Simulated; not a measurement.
## A geometry optimisation of CHGaOZn with PBE0-D3(BJ)/pcseg-1

The starting geometry of this gas-phase singlet was optimised with GFN2-xTB.

```xyz
5

C    -1.1582   -0.5984    1.3292
Ga   -0.3382   -0.9506    3.3243
O    -1.1937    0.4190    2.2026
Zn   -3.1964   -1.0890    1.0344
H    -1.0703   -0.1726    0.2962
```

Question: Where would you expect an optimisation with PBE0-D3(BJ)/pcseg-1 to take it?

Answer: A bond breaks, giving a structure given below by its coordinates. Distances that change by over a tenth: Ga2–O3 (1.97 → 2.42 Å), Ga2–Zn4 (3.66 → 2.82 Å). Contacts that open: C1–Zn4 (2.12 → 3.33 Å).

The energy falls by 0.81 eV over 18 steps:

| step | E − E(last) (eV) |
| --- | --- |
| 1 | 0.806 |
| 3 | 0.421 |
| 5 | 0.206 |
| 7 | 0.099 |
| 9 | 0.035 |
| 10 | 0.023 |
| 12 | 0.000 |
| 14 | 0.000 |
| 16 | 0.000 |
| 18 | 0.000 |

Final geometry (Å):

```xyz
5

C    -0.7692   -0.1272    1.2709
Ga   -1.0643   -1.4315    2.9068
O    -1.0200    0.8187    2.0170
Zn   -3.6253   -1.7698    1.7751
H    -0.4780    0.1181    0.2169
```

Frequencies at the end are all real (lowest 57 cm⁻¹). Run with an electronic-structure code, 34 s on 2 threads of AMD EPYC 7R43 64-Core Processor (Zen 3), on a shared host.
